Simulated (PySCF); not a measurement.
Molecule: `C=CC(=O)OCC`, C$_{5}$H$_{8}$O$_{2}$.

Mapped SMILES: `[CH2:1]=[CH:2][C:3](=[O:4])[O:5][CH2:6][CH3:7]`. Hydrogens are named by the atom that carries them. Ha(C1) is cis to C3; Hb(C1) is trans to C3.

Geometry PBE0-D3(BJ)/def2-SVP throughout; GIAO in PySCF, gas phase, one conformer, non-relativistic; equivalent atoms averaged; basis pcSseg-1.

For orientation, PBE gives these shifts δ (against TMS, H2O at the same level): C3 165.9, C6 63.2, C7 15.4, O4 404.9, O5 241.7, Ha(C1) 6.81, H(C2) 6.17, Hb(C1) 5.91, H(C6) 4.02 ppm.

A run gave: C3 158.9, C6 60.9, C7 15.5, O4 389.1, O5 227.8, Ha(C1) 6.84, H(C2) 6.24, Hb(C1) 6.00, H(C6) 3.99 ppm (shifts δ (against TMS, H2O at the same level)).

Which functional was used in that run?
A. CAM-B3LYP
B. OPBE
C. WP04
D. mPW1PW91
E. LC-wPBE

Answers

B. C3 tells them apart best: OPBE gives 158.9, mPW1PW91 gives 169.7, WP04 gives 171.1, LC-wPBE gives 174.4, CAM-B3LYP gives 173.5 ppm.

Timing: 6 timed runs behind this (inputs of 15 atoms) took 16 to 33 s of wall time each (median 25 s), on one thread (processor not recorded). Among them: mPW1PW91/pcSseg-1 NMR shielding, 16 s; PBE/pcSseg-1 NMR shielding, 33 s. Each time covers all that its run computed.
